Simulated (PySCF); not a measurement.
Compound: C7H10F (doublet state).
Structure used (GFN2-xTB), in Å, numbered top down from 1:
```
atom  x, y, z in Å
C1    -2.2024    1.1260   -0.3674
C2    -2.0177   -0.1571   -0.6094
C3    -1.4803   -1.1442    0.3934
F4    -1.3613   -0.5579    1.6560
C5    -0.1855   -1.6442   -0.0775
C6     1.0405   -1.2451   -0.1997
C7     1.5609    0.1464    0.1258
C8     2.0766    0.8312   -1.1332
H9    -2.0007    1.5522    0.6010
H10   -2.5733    1.7957   -1.1239
H11   -2.2133   -0.5951   -1.5778
H12   -2.1954   -1.9711    0.5336
H13    1.7979   -1.9169   -0.5869
H14    2.3700    0.0390    0.8520
H15    0.7632    0.7350    0.5776
H16    2.4487    1.8251   -0.8945
H17    2.8859    0.2581   -1.5809
H18    1.2773    0.9292   -1.8646
```

The hyperfine couplings belong to this conformer and change with its torsions.

Identity: `C=C[C@H](F)/[C]=C\CC` [radical].

Computed with UKS B3LYP, pcH-1 on C F H, non-relativistic, mean-field spin-orbit, GIAO (PySCF). One conformer (not necessarily the lowest) at the GFN2-xTB geometry, without solvent, vibrations or thermal averaging. The geometry wasn't refined by DFT: couplings that depend on bond lengths, twists or pyramidal angles can differ widely from those at the functional's own minimum. The SCF solution wasn't tested for stability.

(1) What is the g tensor, term by term?

(2) What effective moment and Curie constant follow for a powder?

(3) At 94.252 GHz, how far is the centre of the isotropic spectrum from where a free electron (g = 2.002319) resonates?

(4) Average each term over the three axes. Which is largest in size?

(5) In a frozen sample, at which fields do the three g values resonate at 9.5, 34, 94 and 263 GHz (hyperfine left aside), and which band first spreads them over more than twice a line width of 1.0 mT?

Results:

(1) 
| Δg (ppm) | 1 | 2 | 3 |
| --- | --- | --- | --- |
| relativistic mass correction | -167 | -167 | -167 |
| gauge correction | 45 | 15 | 6 |
| orbital Zeeman/spin–orbit | -479 | 86 | 439 |
| total | -600 | -66 | 278 |

So g = 2.00172, 2.00225, 2.00260 and g_iso = 2.00219; the tensor is rhombic: the two nearest values differ by 39 % of g3 − g1. Axes: g1 points within 5° of the C3–C5 bond and g2 points within 5° of the C6–C7 bond.

(2) With the mean of g² = 4.0088 and S(S+1) = 0.75: μ_eff = √(⟨g²⟩S(S+1)) = 1.734 μB and χT = 0.12505·⟨g²⟩·S(S+1) = 0.376 cm³ K/mol (cgs; spin-Hamiltonian part alone).

(3) B = hν/(g μB) with μB/h = 13.99624 MHz/mT gives 3363.15 mT for the free electron and 3363.36 mT at g_iso, 0.22 mT higher.

(4) The mass correction -167, the gauge correction 22 and the orbital-Zeeman/spin–orbit term 16 ppm, for a total of -129 ppm. The mass correction is the largest in size. The mass correction is the same along every axis, so the anisotropy comes from the other two: their spans along these axes are 39 (gauge) and 917 ppm (orbital Zeeman/spin–orbit).

(5) 
| band | GHz | B(g3) mT | B(g2) mT | B(g1) mT | spread mT |
| --- | --- | --- | --- | --- | --- |
| X | 9.5 | 338.94 | 338.99 | 339.09 | 0.15 |
| Q | 34.0 | 1213.04 | 1213.24 | 1213.57 | 0.53 |
| W | 94.0 | 3353.69 | 3354.26 | 3355.16 | 1.47 |
| J | 263.0 | 9383.19 | 9384.80 | 9387.31 | 4.12 |

The spread grows in proportion to the frequency. J band is the first where it exceeds 2.0 mT.

The Mulliken spin populations are largest on C5 (+0.98), C6 (-0.15) and C7 (+0.08). C5 is the only atom above +0.15. The positive populations add up to 1.17 and the negative ones to -0.17, together 2S = 1.

The HOMO–LUMO gaps are 5.80 eV among the α and 4.82 eV among the β orbitals.

Run time: the PySCF run behind this (18 atoms in its input) took 2.3 min on one thread (processor not recorded).
